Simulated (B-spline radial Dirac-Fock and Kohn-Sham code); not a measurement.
**The M5 (3d5/2) hole of radon ions: width and yield against charge**

Calculated with a B-spline atomic structure program, using independent-particle radiative and Coulomb Auger rates from relativistic LDA hole-state orbitals, with Dirac-Fock energies. Tabulated ground configurations, configuration averages; single configurations, so decays that open only by mixing (as 1s 2s² with 1s 2p² in Be-like ions) are missing and such tiny yields are far too low.

```csv
ion,configuration,radiative (eV),non-radiative (eV),yield
Rn,[Xe] 4f14 5d10 6s2 6p6,0.106,2.96,0.0346
Rn⁺,[Xe] 4f14 5d10 6s2 6p5,0.106,2.96,0.0345
Rn²⁺,[Xe] 4f14 5d10 6s2 6p4,0.106,2.97,0.0345
Rn³⁺,[Xe] 4f14 5d10 6s2 6p3,0.106,2.97,0.0345
Rn⁴⁺,[Xe] 4f14 5d10 6s2 6p2,0.106,2.97,0.0345
Rn⁵⁺,[Xe] 4f14 5d10 6s2 6p1,0.106,2.97,0.0345
Rn⁶⁺,[Xe] 4f14 5d10 6s2,0.106,2.97,0.0345
Rn⁷⁺,[Xe] 4f14 5d10 6s1,0.106,2.98,0.0345
```
